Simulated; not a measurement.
`CN(C)[Si](O)(O)O` + `C=CO[SiH2]F` → `O[Si](O)(O)O[SiH2]F` + `C=CN(C)C`  (formal exchange of groups at the Si–N bond)

Program: an electronic-structure code. Geometries: PBE0-D4/def2-TZVP. ΔE: electronic, gas phase. CCSD(T)/CBS is the MP2 limit (def2-TZVPP, def2-QZVPP) plus CCSD(T) − MP2 in def2-TZVPP, frozen cores. DFT in def2-TZVPP. B3LYP here is the variant with VWN-RPA as its local correlation; programs differ in this. Each species was taken in one conformer, which may not be the lowest.

`CN(C)[Si](O)(O)O`:

Z-matrix (Å, degrees):
```
C
N 1 1.442
H 1 1.089 2 110.4
H 1 1.100 2 111.7 3 120.9
H 1 1.098 2 110.8 3 -119.6
C 2 1.444 1 113.8 3 178.5
Si 2 1.700 1 125.0 3 -8.9
H 6 1.099 2 111.8 1 60.8
H 6 1.098 2 111.0 1 -59.2
H 6 1.092 2 110.7 1 -178.8
O 7 1.636 2 111.7 1 144.7
O 7 1.641 2 104.6 1 21.9
O 7 1.641 2 115.8 1 -100.5
H 11 0.958 7 115.4 2 -64.0
H 12 0.958 7 115.5 2 -160.1
H 13 0.957 7 115.8 2 36.0
```

`C=CO[SiH2]F`:

Cartesian coordinates in Å:
```
C 0.597 -1.824 0.858
C 0.357 -0.547 0.620
O 0.004 -0.088 -0.611
Si -0.532 1.413 -0.976
F -2.082 1.545 -0.640
H 0.510 -2.570 0.078
H 0.887 -2.137 1.851
H 0.442 0.213 1.396
H -0.357 1.578 -2.429
H 0.174 2.417 -0.147
```

`O[Si](O)(O)O[SiH2]F`:

```xyz
12

O     1.205   -1.553    0.561
Si    0.056   -0.442    0.860
O    -1.209   -0.986    1.732
O     0.730    0.767    1.713
O    -0.484    0.013   -0.604
Si   -0.134    0.822   -1.963
F    -0.701    2.306   -1.836
H     1.756   -1.821    1.297
H    -1.849   -1.543    1.289
H     0.140    1.337    2.208
H    -0.838    0.177   -3.090
H     1.326    0.923   -2.167
```

`C=CN(C)C`:

```xyz
14

C    -1.286   -0.800    1.421
C    -0.560    0.229    0.970
N     0.014    0.368   -0.269
C    -0.053   -0.749   -1.169
C     1.196    1.185   -0.368
H    -1.740   -0.740    2.400
H    -1.462   -1.697    0.843
H    -0.402    1.092    1.612
H    -1.091   -1.069   -1.287
H     0.327   -0.449   -2.147
H     0.532   -1.613   -0.816
H     1.093    2.058    0.278
H     1.322    1.536   -1.395
H     2.112    0.649   -0.074
```

```json
{"level": "PBE-D4", "ΔE (kJ/mol)": "-110.8", "difference from CCSD(T)/CBS": "7.5"}
{"level": "r2SCAN-D4", "ΔE (kJ/mol)": "-120.4", "difference from CCSD(T)/CBS": "-2.1"}
{"level": "PBE0-D4", "ΔE (kJ/mol)": "-115.9", "difference from CCSD(T)/CBS": "2.4"}
{"level": "B3LYP-D4", "ΔE (kJ/mol)": "-116.4", "difference from CCSD(T)/CBS": "1.9"}
{"level": "ωB97X-V", "ΔE (kJ/mol)": "-113.2", "difference from CCSD(T)/CBS": "5.1"}
{"level": "ωB97M-V", "ΔE (kJ/mol)": "-113.8", "difference from CCSD(T)/CBS": "4.5"}
{"level": "B2PLYP", "ΔE (kJ/mol)": "-119.3", "difference from CCSD(T)/CBS": "-1.0"}
{"level": "PBE", "ΔE (kJ/mol)": "-111.5", "difference from CCSD(T)/CBS": "6.8"}
{"level": "r2SCAN", "ΔE (kJ/mol)": "-120.7", "difference from CCSD(T)/CBS": "-2.4"}
{"level": "PBE0", "ΔE (kJ/mol)": "-116.5", "difference from CCSD(T)/CBS": "1.8"}
{"level": "B3LYP", "ΔE (kJ/mol)": "-117.3", "difference from CCSD(T)/CBS": "1.0"}
{"level": "HF/def2-TZVPP", "ΔE (kJ/mol)": "-126.1", "difference from CCSD(T)/CBS": "-7.8"}
{"level": "MP2/def2-TZVPP", "ΔE (kJ/mol)": "-122.3", "difference from CCSD(T)/CBS": "-4.0"}
{"level": "SCS-MP2/def2-TZVPP", "ΔE (kJ/mol)": "-119.2", "difference from CCSD(T)/CBS": "-0.9"}
{"level": "CCSD/def2-TZVPP", "ΔE (kJ/mol)": "-117.3", "difference from CCSD(T)/CBS": "1.0"}
{"level": "CCSD(T)/def2-TZVPP", "ΔE (kJ/mol)": "-116.2", "difference from CCSD(T)/CBS": "2.1"}
{"level": "HF/def2-QZVPP", "ΔE (kJ/mol)": "-127.6", "difference from CCSD(T)/CBS": "-9.3"}
{"level": "MP2/def2-QZVPP", "ΔE (kJ/mol)": "-124.0", "difference from CCSD(T)/CBS": "-5.7"}
{"level": "SCS-MP2/def2-QZVPP", "ΔE (kJ/mol)": "-120.9", "difference from CCSD(T)/CBS": "-2.6"}
{"level": "HF/CBS(def2)", "ΔE (kJ/mol)": "-127.8", "difference from CCSD(T)/CBS": "-9.5"}
{"level": "MP2/CBS(def2)", "ΔE (kJ/mol)": "-124.4", "difference from CCSD(T)/CBS": "-6.1"}
{"level": "CCSD/CBS(def2)", "ΔE (kJ/mol)": "-119.4", "difference from CCSD(T)/CBS": "-1.1"}
{"level": "CCSD(T)/CBS", "ΔE (kJ/mol)": "-118.3", "difference from CCSD(T)/CBS": "0"}
```

Largest T1 diagnostic among the species: 0.012.

In def2-TZVPP, CCSD(T) changes the Hartree–Fock value by +9.9 kJ/mol (the triples alone add +1.1 kJ/mol) and MP2 changes it by +3.8 kJ/mol. From PBE to PBE0 (25 % exact exchange), in def2-TZVPP and without D4, ΔE moves by −5.0 kJ/mol.

CCSD(T)/CBS has its own doubt, a few kJ/mol and more with outer-core shells, so smaller differences from it don't rank the levels.

Wall-clock times of runs on species here (10 to 16 atoms): PBE-D4/def2-TZVPP single point (4 runs), 2 to 14 s each on 2 to 4 threads, plus one NVIDIA H100 GPU for 2 of the runs; r2SCAN-D4/def2-TZVPP single point (4 runs), 3.8 to 14 s each on 2 to 4 threads, plus one NVIDIA H100 GPU for 2 of the runs; B97M-V/def2-TZVPP single point (3 runs), 8.6 to 16 s each on 2 to 4 threads, plus one NVIDIA H100 GPU for 2 of the runs; wB97M-V/def2-TZVPP single point (4 runs), 8.5 to 18 s each on 2 to 4 threads, plus one NVIDIA H100 GPU for 2 of the runs; PBE0-D4/def2-TZVP relaxation (4 runs), 25 s to 3.6 min each on 2 to 4 threads, plus one NVIDIA H100 GPU for 2 of the runs; PBE0-D4/def2-TZVP vibrational analysis (2 runs), 3.2 min each on 2 to 4 threads, plus one NVIDIA H100 GPU for one of the runs. They ran on AMD EPYC 7R13 or Arm Neoverse V1 (where recorded). Some hosts and some GPUs were shared, so the times are rough. The program was a development build.
